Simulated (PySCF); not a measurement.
## Finite-field polarisability of Tl⁺ (thallium, charge +1)

[Xe] 4f14 5d10 6s2, closed-shell 1S. Computed with PySCF 2.14 in aug-cc-pVTZ-PP with one added diffuse shell each of d, f type with ECP60MDF (6s5p5d3f, 67 functions), with a scalar-relativistic core potential. Frozen: 5s2 5p6 5d10. Energy changes in a uniform field (μhartree):

```tsv
axis	F (au)	HF	MP2	CCSD	CCSD(T)
x	0.0029	-100.682	-98.295	-96.842	-96.842
x	0.0058	-402.822	-393.274	-387.466	-387.466
```

**Question.** Derive α along x at CCSD(T) from the two fields.

**Answer.** With ΔE = −αF²/2 − γF⁴/24, α = −(16 ΔE(F) − ΔE(2F))/(6F²) = 23.03 bohr³.

**Question.** And the mean polarisability at each level?

**Answer.** HF 23.94, MP2 23.37, CCSD 23.03, CCSD(T) 23.03 bohr³.
